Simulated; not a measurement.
PBE against PBE0 for [FeO]+. Each level is taken at its own relaxed geometries (where no basis is named, def2-TZVP; DFT functionals carry a dispersion term only where D3 is named; B3LYP without a tag has the VWN-RPA local term).

The structure compared is the lowest at PBE0 among those that both levels reach and that pass the checks made (modes over 15 cm⁻¹, clear bonding, no singlet with degenerate open orbitals and, where defined, T1 under 0.022 for singlets or 0.03 for open shells and <S²> within 0.1 of the pure value). Its geometry at PBE0:

```xyz
2

Fe     0.0003     0.0330    -0.8102
O     -0.0003    -0.0330     0.8102
```
Charge +1, spin multiplicity 6.

| quantity | B3LYP/6-31G* | PBE | r2SCAN | B3LYP (VWN5) | PBE0 | PBE − PBE0 |
|---|---|---|---|---|---|---|
| mean O–Fe bond of the sextet (Å) | 1.607 | 1.631 | 1.621 | 1.636 | 1.622 | +0.009 |
| highest mode of the sextet (cm⁻¹) | 947 | 866 | 882 | 831 | 850 | +16 |

Open shells are unrestricted. Multiplicity 2 is left out (<S²> = 2.574 at PBE0). Multiplicity 4 is left out (<S²> = 4.549 at PBE0). Multiplicity 8 is left out (unconverged or unlike at the two levels, or too high above the lowest end found). The multiplicity alone is fixed; the levels may sit in different spatial states. CCSD(T) was run as well, but none of its ends passes the checks.

PBE0 is itself an approximate functional, so these are differences between two approximations. Differences are taken before rounding.
Like structures have the same bonds, angles within 12° and torsions within 30°; open shells and d-metal species must also agree within 0.045 Å and 12 % in the top mode, and such a diatomic may not be both longer by over 0.015 Å and stiffer by over 3 % at one level, to screen out the grossest mismatches of electronic state.
Bonds are judged by distance (1.2 times the sum of covalent radii, 1.32 for bridging hydrogen, 1.5 where pieces are held stiffly; atoms across a flat four-ring of two O, N, S or halogen bridges, and doubly bridged s-block atoms, are not joined).
